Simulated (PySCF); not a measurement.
Cost against size for one kind of job: GIAO PBE0/pcSseg-1 NMR shielding, non-relativistic, gas phase (PySCF); work: shieldings, ring-centre shieldings, charges and field gradients. Hardware: an Arm Neoverse V1 with one thread, no GPU, on a shared host. Other jobs ran on the host; a repeat could differ by tens of per cent or more.

```tsv
species (SMILES)	atoms	electrons	basis functions	SCF cycles	wall time
C[O+]([SiH3])[Al@H-]1[CH]=C[CH2]1	18	70	188	14	30 s
CCC1=C(C)P1CO	19	70	198	14	34 s
CC1=C(C)[P@@H](=O)CC1	19	70	198	15	32 s
C=CP1CCOCC1	19	70	198	14	38 s
C=C[P@@](C)(=O)C1CC1	19	70	198	14	33 s
[AsH2]Cc1ccncc1	16	84	200	12	36 s
N#C[C@@H]1C=CC[AsH]C1	16	84	200	13	39 s
CN(C)c1cccnc1	19	66	203	14	36 s
CC[P@@]1(=O)CC=C(F)C1	19	78	210	15	39 s
CO[Si@@H]1C[C@@H](C#N)[SiH2][SiH2]1	20	92	229	14	?
CC(C)(C)c1oc(Cl)cp1	20	92	234	15	58 s
Cc1sc(S(=O)(=O)Cl)cc1Cl	15	116	235	15	54 s
```

Problem. Estimate the withheld figures.

Solution. `CO[Si@@H]1C[C@@H](C#N)[SiH2][SiH2]1`: 64 s.
